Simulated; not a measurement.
Results at the PBE0-D4/def2-TZVP geometry: HOMO–LUMO gap (B3LYP/def2-TZVPP) 4.49 eV; HOMO energy (ωB97M-V/def2-TZVPP) -9.48 eV; HOMO–LUMO gap (PBE0/def2-TZVPP) 4.92 eV.

**Question.** Which molecule gave them?
A. `Cl[SiH2]B1CN1`
B. `[OH][Al]1[CH2][CH]1[SiH3]`
C. `Cl[SiH]1BCN1`
D. `N=C(Cl)Br`

**Answer.** C. The others give `N=C(Cl)Br`: 6.92, -10.77, 7.45; `[OH][Al]1[CH2][CH]1[SiH3]`: 4.67, -8.03, 5.09; `Cl[SiH2]B1CN1`: 6.44, -10.07, 6.83.

B3LYP here is the variant with VWN-RPA as its local correlation; programs differ in this.

Wall times of runs on species here: PBE0-D4/def2-TZVP vibrational analysis (2 runs), 56 s to 2.3 min each. They ran on 2 to 4 threads of Arm Neoverse V1 (where recorded). Some shared hosts; development build.
